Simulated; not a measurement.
Saddle point of C$_{2}$H$_{8}$AlN, singlet (C₂H₈AlN ([CH3][NH][AlH][CH3]) → CH₄AlN ([CH3][N][AlH]) + CH₄; bonds formed: C2–H5; bonds broken: Al1–C2, N3–H5), PBE0-D4/def2-TZVP structure:

Al1  (0.559, 0.223, 1.139)
C2  (1.425, 1.108, -0.648)
N3  (-0.646, -0.490, 0.211)
C4  (-1.809, -1.287, 0.039)
H5  (0.379, 0.359, -0.597)
H6  (1.425, 0.647, 2.392)
H7  (2.418, 0.679, -0.478)
H8  (1.390, 2.130, -0.258)
H9  (1.312, 1.191, -1.732)
H10  (-2.632, -0.712, -0.409)
H11  (-2.199, -1.711, 0.975)
H12  (-1.622, -2.136, -0.634)
(Å)

Energies are electronic, without zero-point energy. Barriers and step energies count from the start structure reached by relaxing down the imaginary mode; all methods use the PBE0-D4 structures, on which another method's saddle can fall below an end. Basis: def2-TZVPP, with def2-QZVPP for the basis limit; cores frozen in the correlated methods. B3LYP uses VWN-RPA correlation. Extrapolation: Hartree–Fock as exp(−7.88 √X), correlation as X^−2.97.

```csv
method,barrier (eV),step energy (eV)
SPW92,2.633,2.502
PBE-D4,2.793,2.334
BLYP-D4,?,2.201
r2SCAN-D4,?,2.491
B97M-V,3.169,2.522
PBE0-D4,3.076,2.566
B3LYP-D4,3.127,2.411
r2SCAN0-D4,3.179,2.647
BHLYP-D4,3.450,2.653
CAM-B3LYP-D4,3.259,2.556
wB97X-V,?,2.642
wB97M-V,3.232,2.574
B2PLYP,3.137,2.390
PBE-QIDH,3.203,2.614
RPA on PBE,3.177,2.411
HF,3.956,2.787
MP2,3.090,2.407
CCSD,3.366,2.569
CCSD(T),3.210,2.476
```

Fill in the withheld barriers. (Judge from chemistry; the value comes from the calculation.)

The calculation gives: r2SCAN-D4 2.977; BLYP-D4 2.905; wB97X-V 3.300 eV. Each is the energy of the saddle less that of the start structure, by the same method.

For comparison, the barrier by CCSD(T) at an estimated basis limit (MP2 extrapolated from triple and quadruple zeta, plus CCSD(T) − MP2 in triple zeta) is 3.185 eV.

T1 diagnostic: at most 0.018.

Labels in which every atom is bracketed show which atoms are joined, not bond orders.

For scale, one of the runs: CCSD(T)/def2-TZVPP, 247 basis functions (an equivalent command: `dft run in.yaml --threads 4`). The run took 75 s on 4 CPU threads (shared host), with 5 GiB of host memory at its peak.
